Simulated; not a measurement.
Values are calculated unless marked as measured or tabulated.
Zr, 40 electrons, occupied as [Kr] 4d2 5s1.75 5p0.25 (fractional occupations, a model configuration).

Level of theory: Dirac Kohn-Sham, PBE, spin-unpolarised, spherical densities, finite nucleus; open shells fill j = l - 1/2 first; Fermi nuclear charge, rms radius 4.2694 fm (a radial shooting solver on a logarithmic mesh with Libxc functionals).

Energy parts (eV):
part                       energy
total                  -97930.869
kinetic                101201.832
electron-nucleus      -236327.199
Hartree                 40298.542
exchange-correlation    -3104.044

Orbitals (lengths in bohr, moments of r in powers of bohr; r(max) is where P^2 peaks; r(90%) holds 90 % of the orbital's charge):
1s1/2: occ. 2; eigenvalue (eV) -17816.99; r(90%) 0.0664; <1/r> 41.26; r(max) 0.02414
2s1/2: occ. 2; eigenvalue (eV) -2468.462; r(90%) 0.251; <1/r> 9.341; r(max) 0.1371
2p1/2: occ. 2; eigenvalue (eV) -2259.632; r(90%) 0.227; <1/r> 9.315; r(max) 0.1070
2p3/2: occ. 4; eigenvalue (eV) -2173.775; r(90%) 0.233; <1/r> 8.912; r(max) 0.1106
3s1/2: occ. 2; eigenvalue (eV) -404.7563; r(90%) 0.679; <1/r> 3.160; r(max) 0.4084
3p1/2: occ. 2; eigenvalue (eV) -327.0140; r(90%) 0.690; <1/r> 3.055; r(max) 0.3963
3p3/2: occ. 4; eigenvalue (eV) -313.3460; r(90%) 0.705; <1/r> 2.959; r(max) 0.4054
3d3/2: occ. 4; eigenvalue (eV) -176.3101; r(90%) 0.725; <1/r> 2.755; r(max) 0.3459
3d5/2: occ. 6; eigenvalue (eV) -173.8134; r(90%) 0.730; <1/r> 2.730; r(max) 0.3486
4s1/2: occ. 2; eigenvalue (eV) -54.7180; r(90%) 1.77; <1/r> 1.119; r(max) 1.079
4p1/2: occ. 2; eigenvalue (eV) -33.9019; r(90%) 2.01; <1/r> 0.9958; r(max) 1.163
4p3/2: occ. 4; eigenvalue (eV) -32.1293; r(90%) 2.05; <1/r> 0.9692; r(max) 1.188
4d3/2: occ. 2; eigenvalue (eV) -3.9028; r(90%) 3.76; <1/r> 0.6037; r(max) 1.587
4d5/2: occ. 0; eigenvalue (eV) -3.7730; r(90%) 3.82; <1/r> 0.5965; r(max) 1.601
5s1/2: occ. 1.75; eigenvalue (eV) -4.6067; r(90%) 5.52; <1/r> 0.3442; r(max) 3.147
5p1/2: occ. 0.25; eigenvalue (eV) -1.6793; r(90%) 7.74; <1/r> 0.2519; r(max) 4.054
5p3/2: occ. 0; eigenvalue (eV) -1.5800; r(90%) 7.95; <1/r> 0.2453; r(max) 4.152

The highest occupied level is 5p1/2 at -1.679 eV. The configuration is held as typed, so some empty levels lie below it. The density falls to 0.001 e/bohr^3 at r = 5.11 bohr.

Time and hardware: the calculation behind this took 0.16 s of wall time on one thread (processor not recorded).
